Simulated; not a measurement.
`C=C[SiH2]CN` + `COC=O` → `NC[SiH3]` + `C=CC(=O)OC`  (formal exchange of groups at the Si–C bond)

Calculated with an electronic-structure code (gas phase, PBE0-D4/def2-TZVP geometries, no zero-point term in ΔE). CBS: MP2 limit from def2 TZ/QZ plus the TZ coupled-cluster correction, frozen cores. Functionals use def2-TZVPP. B3LYP here is the variant with VWN-RPA as its local correlation; programs differ in this. HSE06 is defined as in plane-wave codes. One conformer a species, not always the lowest.

```
             level  ΔE (kJ/mol)  difference from CCSD(T)/CBS
        r2SCANh-D4         -4.4                         -3.9
        r2SCAN0-D4         -5.0                         -4.5
           ωB97X-V         -4.7                         -4.2
            B2PLYP         -2.7                         -2.2
          PBE-QIDH         -3.7                         -3.2
            revPBE          1.0                          1.5
             B3LYP         -4.3                         -3.8
           r2SCAN0         -5.6                         -5.1
             HSE06         -4.0                         -3.5
  CCSD(T)/def2-SVP        -14.0                        -13.5
    MP2/def2-TZVPP          0.1                          0.6
SCS-MP2/def2-TZVPP         -0.7                         -0.2
CCSD(T)/def2-TZVPP         -1.6                         -1.1
    MP2/def2-QZVPP          0.7                          1.2
SCS-MP2/def2-QZVPP          0.1                          0.6
    CCSD/CBS(def2)         -0.9                         -0.4
       CCSD(T)/CBS         -0.5                            0
```

Largest T1 diagnostic among the species: 0.015.

From BLYP to BHLYP (50 % exact exchange), in def2-TZVPP and without D4, ΔE moves by −5.4 kJ/mol. At CCSD(T), def2-SVP lies −13.5 kJ/mol from the extrapolated value and def2-TZVPP −1.0 kJ/mol.

CCSD(T)/CBS has its own doubt, a few kJ/mol and more with outer-core shells, so smaller differences from it don't rank the levels.

Wall-clock times of runs on species here (8 to 14 atoms): PBE0-D4/def2-TZVPP single point (4 runs), 1.7 to 5.5 s each; r2SCANh-D4/def2-TZVPP single point (4 runs), 3.1 to 7.5 s each; CCSD(T)/def2-SVP single point (4 runs), 1.5 to 11 s each; PBE0-D4/def2-TZVP relaxation (4 runs), 13 to 72 s each; MP2/def2-QZVPP single point (4 runs), 12 to 72 s each; CCSD(T)/def2-TZVPP single point (4 runs), 38 s to 6.9 min each. They ran on 2 to 4 threads of Arm Neoverse V2 (where recorded). Some hosts were shared, so the times are rough. The program was a development build.
